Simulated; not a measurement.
Reactions of CH$_{7}$BGaNO, SMILES `C[BH][Ga]([NH2])[OH]`.

Calculated with an electronic-structure code (gas phase, PBE0-D4/def2-TZVP geometries, no zero-point term in ΔE). CCSD(T)/CBS is the MP2 limit (def2-TZVPP, def2-QZVPP) plus CCSD(T) − MP2 in def2-TZVPP, frozen cores. This one scheme is used for every species. For Ga outer-core shells are correlated without core-valence functions, which leaves a few kJ/mol of doubt a bond. Scalar relativity is left out up to krypton. Each species was taken in one conformer, which may not be the lowest.

Problem. Order these by ΔE at CCSD(T)/CBS, lowest first. (Best estimate.)
A. `C[BH][Ga]([NH2])[OH]` + H₂O → `CBO` + `[NH2][GaH][OH]`
B. `C[BH][Ga]([NH2])[OH]` + `CBN(C)C` → `C[N](C)[Ga]([NH2])[OH]` + `CBBC`
C. `C[BH][Ga]([NH2])[OH]` + `[CH3][GaH][NH2]` → `[NH2][Ga]([NH2])[OH]` + `C[BH][GaH][CH3]`
D. `C[BH][Ga]([NH2])[OH]` + H₂ → `[NH2][GaH][OH]` + `BC`
E. `C[BH][Ga]([NH2])[OH]` + `BNC` → `BN(C)BC` + `[NH2][GaH][OH]`
F. `C[BH][Ga]([NH2])[OH]` + `O=C(O)O` → `CBOC(=O)O` + `[NH2][GaH][OH]`
G. `C[BH][Ga]([NH2])[OH]` + CH₃NH₂ → `N[CH2][Ga]([NH2])[OH]` + `BC`
H. `C[BH][Ga]([NH2])[OH]` + `N[SiH](N)N` → `CB[SiH](N)N` + `[NH2][Ga]([NH2])[OH]`

Solution. A (-1.60 eV), F (-1.34 eV), E (-1.12 eV), D (-0.29 eV), G (+0.15 eV), C (+0.34 eV), H (+0.63 eV), B (+1.30 eV).

Largest T1 diagnostic: 0.014, for `CBOC(=O)O`.

Wall-clock times of runs on species here: PBE0-D4/def2-TZVP vibrational analysis (16 runs), 0.15 s to 9.6 min each. They ran on 2 to 4 threads of various AMD EPYC, Arm Neoverse and Intel Xeon processors (where recorded), plus one NVIDIA H100 GPU for 2 of the runs. Some shared hosts and GPUs; development build.
